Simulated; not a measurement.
U11+, 81 electrons, occupied as [Hg] 6p1. All-electron calculation, Dirac Kohn-Sham, PBE, spin-unpolarised, spherical densities, point nucleus; open shells are shared between the two j in proportion to 2j + 1. Program: a radial shooting solver on a logarithmic mesh with Libxc functionals.

Normalised radial functions P(r) = r R(r) (large component), r in bohr:

r	5d3/2	5d5/2	6p1/2
0.001499	0.0002	0.0000	0.0193
0.001999	0.0003	0.0001	0.0255
0.002666	0.0006	0.0002	0.0340
0.003556	0.0012	0.0006	0.0456
0.004743	0.0024	0.0013	0.0615
0.006275	0.0046	0.0027	0.0823
0.00837	0.0091	0.0059	0.1098
0.01116	0.0180	0.0127	0.1432
0.01489	0.0348	0.0263	0.1789
0.01986	0.0659	0.0527	0.2079
0.02649	0.1197	0.1005	0.2127
0.03533	0.2048	0.1793	0.1693
0.04712	0.3214	0.2923	0.0573
0.06284	0.4446	0.4194	-0.1126
0.08382	0.5048	0.4968	-0.2669
0.1118	0.3943	0.4170	-0.2733
0.1491	0.0422	0.0957	-0.0426
0.1989	-0.4433	-0.3859	0.2998
0.2652	-0.7178	-0.7020	0.3992
0.3538	-0.4314	-0.4838	0.0271
0.4718	0.3551	0.2631	-0.5010
0.6243	1.0823	1.0145	-0.5418
0.8327	1.2616	1.2577	0.1081
1.111	0.8717	0.9100	0.8632
1.481	0.3692	0.4038	1.0091
1.976	0.0881	0.1016	0.5836
2.635	0.0101	0.0124	0.1694
3.514	0.0004	0.0006	0.0211
4.687	0.0000	0.0000	0.0009

5d3/2: eigenvalue -261.07 eV, 2 radial nodes at r = 0.153, 0.419 bohr, <r> = 0.842 bohr, 90 % of the charge inside 1.21 bohr. 5d5/2: eigenvalue -252.44 eV, 2 radial nodes at r = 0.158, 0.432 bohr, <r> = 0.866 bohr, 90 % of the charge inside 1.25 bohr. 6p1/2: eigenvalue -167.61 eV, 4 radial nodes at r = 0.0523, 0.155, 0.359, 0.802 bohr, <r> = 1.41 bohr, 90 % of the charge inside 1.96 bohr.

Timing: the calculation behind this needed 0.19 s on one thread (processor not recorded).
